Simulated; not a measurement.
Relaxation path of C3H9Si (intended: SMILES [CH2][SiH](C)C) (bond C4-H12 stretched by 0.9 A). Calculation: PBE0/def2-TZVP, unrestricted.

```xyz
13

C     -0.1747     1.9533     0.3446
Si    -0.0892     0.3006    -0.4727
C     -1.4106    -0.8663     0.2700
C      1.6071    -0.5213    -0.1637
H     -0.4680     2.8468    -0.1774
H      0.0371     2.0991     1.3898
H     -0.3169     0.4379    -1.9205
H     -1.3465    -1.8580    -0.1675
H     -2.4111    -0.4867     0.0898
H     -1.2838    -0.9675     1.3442
H      2.3925    -0.0307    -0.7331
H      1.5806    -2.4360    -0.6888
H      1.8831    -0.4706     0.8853
```
Charge 0, spin multiplicity 2.

Energy above the end point at the optimiser's evaluations (trial steps that it rejected included):

(evaluation, kcal/mol): (1, 82.49); (2, 58.75); (3, 31.10); (4, 6.53); (5, 0.24); (6, 0.38); (7, 0.02); (8, 0.01); (9, 0.07); (10, 0.00); (11, 0.00); (12, 0.00)

Distances along the way (Å):

```tsv
evaluation	C4–H12	Si2–C3	Si2–C4
1	1.99	1.91	1.91
3	1.47	1.88	1.91
5	1.10	1.88	1.88
7	1.09	1.88	1.88
9	1.09	1.88	1.88
12	1.09	1.88	1.88
```

Outcome: the intended bonds are there; first-order saddle, 58i cm⁻¹ (C1, close to Cs). Following the imaginary mode down leads 0.21 kcal/mol lower, to a minimum (same bonds; Cs). <S²> = 0.75.
